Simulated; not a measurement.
The bohrium ion Bh3+, 104 electrons, occupied as [Rn] 5f14 6d4.

Method: scalar-relativistic Kohn-Sham, PBE, spin-polarised, spherical densities, finite nucleus; open shells are filled with parallel spins first (spin-orbit coupling, left out, can overturn this in heavy ions); Fermi nuclear charge, rms radius 5.97 fm (estimated from 0.836 A^(1/3) + 0.57 fm); computed with a radial shooting solver on a logarithmic mesh with Libxc functionals.

Energy parts (eV):
total: -1128671.59
kinetic: 1439492.16
electron-nucleus: -2956410.54
Hartree: 405238.78
exchange-correlation: -16991.98

Orbitals (lengths in bohr, moments of r in powers of bohr; r(90%) holds 90 % of the orbital's charge):
orbital,occ.,eigenvalue (eV),r(90%)
1s down,1,-169892.9,0.0202
1s up,1,-169892.9,0.0202
2s up,1,-33845.58,0.0707
2s down,1,-33845.47,0.0707
2p up,3,-26239.56,0.0725
2p down,3,-26239.46,0.0725
3s up,1,-8968.625,0.172
3s down,1,-8968.593,0.172
3p up,3,-6923.917,0.187
3p down,3,-6923.884,0.187
3d up,5,-5557.098,0.177
3d down,5,-5557.027,0.177
4s up,1,-2509.170,0.356
4s down,1,-2509.084,0.356
4p up,3,-1846.026,0.397
4p down,3,-1845.950,0.397
4d up,5,-1325.213,0.419
4d down,5,-1325.122,0.419
4f up,7,-823.1812,0.415
4f down,7,-823.0950,0.415
5s up,1,-636.6266,0.698
5s down,1,-636.4139,0.698
5p up,3,-419.3131,0.807
5p down,3,-419.1352,0.807
5d up,5,-234.3957,0.938
5d down,5,-234.2256,0.937
6s up,1,-126.5773,1.49
6s down,1,-125.5164,1.48
6p up,3,-73.0462,1.90
6p down,3,-70.9359,1.88
5f up,7,-65.0952,1.28
5f down,7,-64.5916,1.26
6d up,4,-32.0013,2.80
6d down,0,-29.0685,2.82

The highest occupied level is 6d up at -32.001 eV. The spin density at the nucleus is -139.9 e/bohr^3 (1s -0.5, 2s -7.6, 3s 2.7, 4s 4.5, 5s 1.3, 6s -140.4). For comparison, the ionisation energy in NIST's Atomic Spectra Database is 37.3 eV (semi-empirical). In exact Kohn-Sham theory the highest level is minus the ionisation energy, but local and semilocal functionals leave it too shallow, through self-interaction and a potential that decays too fast; potentials with the right tail come closer. The electron density at the nucleus is 2.567e+07 e/bohr^3 (large components only). The density falls to 0.001 e/bohr^3 at r = 3.63 bohr. Spin moment in Bohr magnetons: 4. Summed over all electrons, <r^2> = 52.35 bohr^2, which gives a Langevin (diamagnetic) susceptibility term of -41.5 x 10^-6 cm^3/mol.

Time and hardware: the run behind this took 0.43 s of wall time on one thread (processor not recorded).
